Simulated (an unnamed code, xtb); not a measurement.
## Two isomers of C5H6BrFSi

We compare I, `CC1=CC=C[Si@]1(F)Br`, a singlet, with II, `C#C/C=C(\C)[Si@H](F)Br`, a singlet. Both are isolated molecules in the gas phase, relaxed with PBE0-D3(BJ)/def2-SVP, each in the lowest conformer that the search found.

Task: Estimate E(II) − E(I) at the level CCSD(T)/def2-SVP + ΔMP2/def2-TZVPP.

Result: Calculated at CCSD(T)/def2-SVP + ΔMP2/def2-TZVPP: E(II) − E(I) = +1.516 eV, so structure I lies lower.

The same difference at several levels:

```csv
level,geometry,E(II) − E(I) (eV),departure from the last row (eV),"job, with rough time for the two"
GFN2-xTB,GFN2-xTB,+0.747,−0.769,optimisation
HF/STO-3G,GFN2-xTB,+2.129,+0.613,"single point, 0.68 s"
r2SCAN-D4/def2-SVP,GFN2-xTB,+1.647,+0.132,"single point, 5.6 s"
PBE0-D3(BJ)/def2-SVP,PBE0-D3(BJ)/def2-SVP,+1.767,+0.251,"optimisation, 88 s"
HF/def2-SVP,PBE0-D3(BJ)/def2-SVP,+1.446,−0.070,part of the CCSD(T) run
MP2/def2-SVP,PBE0-D3(BJ)/def2-SVP,+1.439,−0.077,part of the CCSD(T) run
CCSD(T)/def2-SVP,PBE0-D3(BJ)/def2-SVP,+1.470,−0.045,single point
CCSD(T)/def2-SVP + ΔMP2/def2-TZVPP,PBE0-D3(BJ)/def2-SVP,+1.516,,"single point, 3.2 min"
```

As drawn, II has 1 C≡C, 1 Si–H in place of 1 C=C, 1 C–Si, 1 C–H. Structure I has a 5-membered ring, II no ring.

None of the levels shown reverses the order. The largest departure from CCSD(T)/def2-SVP + ΔMP2/def2-TZVPP is that of GFN2-xTB, 0.769 eV. The last row adds to CCSD(T) the change of the MP2 difference between the two basis sets, here +0.045 eV.

With thermal terms from frequencies at re-optimised GFN2-xTB minima (ideal gas, soft modes damped towards free rotors, one conformer each, 298.15 K, 1 atm): on the last row, ΔE + ΔZPE = +1.376, ΔH = +1.415, ΔG = +1.329 eV.

The correlated steps freeze 20 core orbitals; the filled d shell of Br is correlated, in a basis made for valence electrons. Programs: unnamed code, xtb 6.7.1; the last row on 4 threads of Arm Neoverse V1 on a shared host.
